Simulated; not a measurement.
At2+, configuration [Hg] 6p3. All-electron calculation, scalar-relativistic Kohn-Sham, SCAN, spin-polarised, spherical densities, finite nucleus; open shells are filled with parallel spins first (spin-orbit coupling, left out, can overturn this in heavy ions); meta-GGA in the generalised Kohn-Sham scheme; Fermi nuclear charge, rms radius 5.5391 fm. Program: a radial shooting solver on a logarithmic mesh with Libxc functionals.

Local quantities along the radius. ELF = 1/(1 + alpha^2) is the electron localisation function; alpha = (tau - tau_W)/tau_unif compares the Pauli kinetic energy density with that of the uniform gas (summed over spins); s = |grad rho|/(2 (3 pi^2)^(1/3) rho^(4/3)) is the reduced gradient. tau is taken from the large components.

r (bohr),ELF,alpha,s
0.0006878,1.000,0.02002,1.120
0.0009247,1.000,0.02155,0.9532
0.001253,0.999,0.02395,0.8245
0.001685,0.999,0.02756,0.7336
0.002283,0.999,0.03343,0.6702
0.00307,0.998,0.04289,0.6340
0.004128,0.996,0.05939,0.6211
0.005594,0.992,0.09178,0.6314
0.007521,0.976,0.1581,0.6639
0.01019,0.909,0.3158,0.7126
0.0137,0.689,0.6719,0.7358
0.01857,0.387,1.258,0.6269
0.02497,0.363,1.325,0.3844
0.03384,0.604,0.8092,0.2804
0.0455,0.743,0.5877,0.3643
0.06166,0.586,0.8410,0.4751
0.0829,0.349,1.365,0.3512
0.1124,0.569,0.8698,0.2084
0.1511,0.702,0.6508,0.3734
0.2031,0.360,1.335,0.4542
0.2752,0.463,1.076,0.1527
0.3701,0.720,0.6242,0.3179
0.5015,0.465,1.073,0.5623
0.6743,0.368,1.311,0.3896
0.9139,0.670,0.7013,0.4313
1.229,0.503,0.9949,0.6724
1.665,0.402,1.219,0.7412
2.239,0.681,0.6851,0.9050
3.034,0.702,0.6523,1.707
4.079,0.281,1.601,4.180
5.529,0.011,9.436,14.52
7.433,0.000,131.2,75.00

On this mesh the ELF has minima near r = 0.022, 0.083, 0.24, 0.58, 1.4 bohr, which separate the shells, and maxima near 0.045 (0.74), 0.15 (0.70), 0.37 (0.72), 0.91 (0.67), 2.6 (0.74).

The calculation behind this took 0.38 s (wall time) on one thread (processor not recorded).
